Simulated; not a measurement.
Values are calculated unless marked as measured or tabulated.
Db III, configuration [Rn] 5f14 6d2 7s1.

Level of theory: scalar-relativistic Kohn-Sham, PBE, spin-polarised, spherical densities, finite nucleus; open shells are filled with parallel spins first (spin-orbit coupling, left out, can overturn this in heavy ions); Fermi nuclear charge, rms radius 5.96 fm (estimated from 0.836 A^(1/3) + 0.57 fm) (a radial shooting solver on a logarithmic mesh with Libxc functionals).

Energy parts (hartree):
total: -39447.4126
kinetic: 49649.1940
electron-nucleus: -102778.3046
Hartree: 14284.5613
exchange-correlation: -602.8632

Orbitals (lengths in bohr, moments of r in powers of bohr):
| orbital | occ. | eigenvalue (hartree) | <r> | <r^2> |
|---|---|---|---|---|
| 1s up | 1 | -5940.388 | 0.01105 | 0.0001756 |
| 1s down | 1 | -5940.388 | 0.01105 | 0.0001756 |
| 2s up | 1 | -1172.917 | 0.04635 | 0.002575 |
| 2s down | 1 | -1172.915 | 0.04635 | 0.002575 |
| 2p up | 3 | -919.4812 | 0.04520 | 0.002515 |
| 2p down | 3 | -919.4796 | 0.04520 | 0.002515 |
| 3s up | 1 | -308.7639 | 0.1202 | 0.01660 |
| 3s down | 1 | -308.7635 | 0.1202 | 0.01660 |
| 3p up | 3 | -240.3969 | 0.1279 | 0.01901 |
| 3p down | 3 | -240.3964 | 0.1279 | 0.01901 |
| 3d up | 5 | -192.9694 | 0.1173 | 0.01607 |
| 3d down | 5 | -192.9684 | 0.1173 | 0.01607 |
| 4s up | 1 | -85.12657 | 0.2572 | 0.07467 |
| 4s down | 1 | -85.12515 | 0.2572 | 0.07467 |
| 4p up | 3 | -62.93077 | 0.2835 | 0.09123 |
| 4p down | 3 | -62.92939 | 0.2835 | 0.09123 |
| 4d up | 5 | -44.85344 | 0.2927 | 0.09841 |
| 4d down | 5 | -44.85180 | 0.2927 | 0.09841 |
| 4f up | 7 | -27.17672 | 0.2805 | 0.09104 |
| 4f down | 7 | -27.17524 | 0.2805 | 0.09104 |
| 5s up | 1 | -20.88249 | 0.5155 | 0.2971 |
| 5s down | 1 | -20.87936 | 0.5155 | 0.2971 |
| 5p up | 3 | -13.65431 | 0.5894 | 0.3899 |
| 5p down | 3 | -13.65167 | 0.5895 | 0.3899 |
| 5d up | 5 | -7.30468 | 0.6747 | 0.5165 |
| 5d down | 5 | -7.30183 | 0.6745 | 0.5161 |
| 5f up | 7 | -1.51040 | 0.8998 | 0.9671 |
| 5f down | 7 | -1.49970 | 0.8933 | 0.9500 |
| 6s up | 1 | -3.73018 | 1.111 | 1.379 |
| 6s down | 1 | -3.71105 | 1.107 | 1.367 |
| 6p up | 3 | -2.01076 | 1.409 | 2.232 |
| 6p down | 3 | -1.96925 | 1.396 | 2.189 |
| 6d up | 2 | -0.71499 | 2.159 | 5.358 |
| 6d down | 0 | -0.64174 | 2.136 | 5.254 |
| 7s up | 1 | -0.78935 | 2.735 | 8.329 |
| 7s down | 0 | -0.70901 | 2.738 | 8.355 |

The highest occupied level is 6d up at -19.456 eV. The electron density at the nucleus is 2.137e+07 e/bohr^3 (large components only). Spin moment in Bohr magnetons: 3. Summed over all electrons, <r^2> = 59.86 bohr^2, which gives a Langevin (diamagnetic) susceptibility term of -47.4 x 10^-6 cm^3/mol.

Cost: the run behind this took 0.39 s of wall time on one thread (processor not recorded).
